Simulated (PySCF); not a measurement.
Computed shifts of a molecule C₂H₄F₂OSi, PBE/pcSseg-1 run with PySCF, GIAO, gas phase, atoms alike by connectivity averaged where their shifts nearly agree, in ppm (number of nuclei): ¹³C: 151.9 (1), 131.6 (1). ²⁹Si: -53.5 (1). ¹⁹F: -164.3 (2). ¹H: 6.90 (1), 6.80 (1), 6.16 (1), 2.43 (1). References: ¹³C against TMS (σ = 182.0 ppm); ²⁹Si against TMS (σ = 335.4 ppm); ¹⁷O against H2O (σ = 334.3 ppm); ¹⁹F against CFCl3 (σ = 133.6 ppm); ¹H against TMS (σ = 31.49 ppm), references at their B3LYP-D3(BJ)/def2-TZVP geometries, non-relativistic. The structure is a stationary point at B3LYP-D3(BJ)/def2-SVP. The values are those of a single conformer.

**Question.** Identify the compound among the candidates.
A. FC1(F)CO[SiH2]1
B. FC(F)=CO[SiH3]
C. C=C[Si](O)(F)F
D. F/C=C\O[SiH2]F

**Answer.** C, C=C[Si](O)(F)F
